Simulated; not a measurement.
Reactions of `OB(O[SiH3])O[SiH3]`.

Computed with an electronic-structure code on PBE0-D4/def2-TZVP structures; ΔE is electronic, products minus reactants. CBS: MP2 limit from def2 TZ/QZ plus the TZ coupled-cluster correction, frozen cores. Functionals use def2-TZVPP. B3LYP here is the variant with VWN-RPA as its local correlation; programs differ in this. One conformer a species, not always the lowest.

```csv
reaction,CCSD(T)/CBS(def2) (kJ/mol)
`OB(O[SiH3])O[SiH3]` + `N[Si](O)(F)F` → `NB(O[SiH3])O[SiH3]` + `O[Si](O)(F)F`,-19
`OB(O[SiH3])O[SiH3]` + `N[SiH](S)Cl` → `NB(O)O[SiH3]` + `[SiH3]O[SiH](S)Cl`,-31
`OB(O[SiH3])O[SiH3]` + `[CH3][AlH][OH]` → `[CH3][AlH][O][SiH3]` + `OB(O)O[SiH3]`,-31
`OB(O[SiH3])O[SiH3]` + `CC[SiH](Cl)O[SiH3]` → `CCB(O)O[SiH3]` + `[SiH3]O[SiH](Cl)O[SiH3]`,?
```

**Question.** Fill in the missing values. (An estimate is asked.)

**Answer.** Computed: `OB(O[SiH3])O[SiH3]` + `CC[SiH](Cl)O[SiH3]` → `CCB(O)O[SiH3]` + `[SiH3]O[SiH](Cl)O[SiH3]`: -16.0 kJ/mol.

Largest T1 diagnostic: 0.012, for `OB(O[SiH3])O[SiH3]`.

Wall times of runs on species here: PBE0-D4/def2-TZVP vibrational analysis (8 runs), 98 s to 5.3 min each. They ran on 2 to 4 threads of various Arm Neoverse and Intel Xeon processors (where recorded), plus one NVIDIA H100 GPU for one of the runs. Some shared hosts and GPUs; development build.
